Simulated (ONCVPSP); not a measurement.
Before and after: ONCV potential for Fr

- Element: Fr
- Generator: ONCVPSP 4.0.1
- Type: optimised norm-conserving Vanderbilt (ONCV)
- Functional: PBE
- Relativity: scalar-relativistic
- Frozen core: [Xe] 4f14 5d10
- Valence charge: 9
- Reference configuration: 6s2 6p6 7s1
- Partial waves: 6s+7s: rc 3.05 bohr, ncon 4, nbas 7, qcut 4.6 1/bohr, 3 projectors, debl 0.8 Ha; 6p: rc 3.60 bohr, ncon 4, nbas 7, qcut 3.8 1/bohr, 1 projector; d scattering state at 0.07 Ha: rc 2.95 bohr, ncon 4, nbas 7, qcut 3.3 1/bohr, 2 projectors, debl 2.6 Ha; f scattering state at 0.19 Ha: rc 3.75 bohr, ncon 3, nbas 6, qcut 3.3 1/bohr, 2 projectors, debl 3.3 Ha
- Local potential: polynomial inside 2.10 bohr (lpopt 5, dvloc0 6 Ha)
- Core correction: none

Change: all radii scaled by about 1.14 (s 3.48, p 4.10, d 3.36, f 4.28 bohr); local potential polynomial inside 2.40 bohr (lpopt 5, dvloc0 6 Ha). In the d channel the program set the typed energies aside and used 0.050, 2.650 Ha.

Cutoffs: the cutoffs (Ha) at which the residual kinetic energy of the hardest occupied pseudo-wave falls to 1 and 0.1 mHa per electron; they do not see the model core or the augmentation charge, which bear on the density cutoff. Errors are all-electron minus pseudo energies relative to the spin-unpolarised reference configuration.

Problem. Predict the effect on cutoff, ghosts and configuration errors.

Solution. The potential gets softer (5.9 Ha and 7.3 Ha → 4.8 Ha and 6.5 Ha); of the 4 tests that both files solve, the error grows in 2 and shrinks in 1 by more than 15 % and 0.3 meV (median size 7.7 → 5.2 meV); neither file shows a bound ghost. A larger radius leaves more room for a smooth pseudo-wave, so fewer plane waves are needed.

| quantity | base | changed |
| --- | --- | --- |
| cutoff, loose | 5.9 Ha | 4.8 Ha |
| cutoff, tight | 7.3 Ha | 6.5 Ha |
| loose cutoff by channel | s 5.9 Ha, p 3.3 Ha | s 4.8 Ha, p 3.5 Ha |
| bound ghosts | none | none |
| GHOST(+) flags under 300 eV | none | none |
| error for 6s2 6p6 7s0, meV [ΔE 4.04 eV] | +0.6 | +1.0 |
| error for 6s2 6p6 7s0.5, meV [ΔE 1.53 eV] | 0.0 | +0.1 |
| error for 6s2 6p6 7s0 7p1, meV [ΔE 1.61 eV] | +15 | +9.5 |
| error for 6s2 6p5 7s1, meV [ΔE 16.28 eV] | -30 | -43 |

Timing: of two timed runs behind this, the shorter took 4.7 s of wall time and the longer 5.4 s, on one thread (processor not recorded).
